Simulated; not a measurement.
H3BN, SMILES `[BH-]N` (charge -1, multiplicity 1).

Z-matrix (Å, degrees):
```
N
H 1 1.0023
H 1 1.0232 2 112.11
B 1 1.4229 2 122.09 3 -179.98
H 4 1.2374 1 107.33 2 179.78
```
Charge -1, spin multiplicity 1.

**Question.** Give the natural occupations of the active orbitals, the CASSCF energy and the corrected energy for frozen-core SC-NEVPT2@CASSCF(2e,2o)/aug-cc-pVTZ // PBE0-D3(BJ)/def2-TZVPD.

**Answer.** 
```
Quantity                  Result
-------------------  -----------
natural occupations   1.73, 0.27
CASSCF energy        -80.8575 Ha
corrected energy     -81.1737 Ha
```
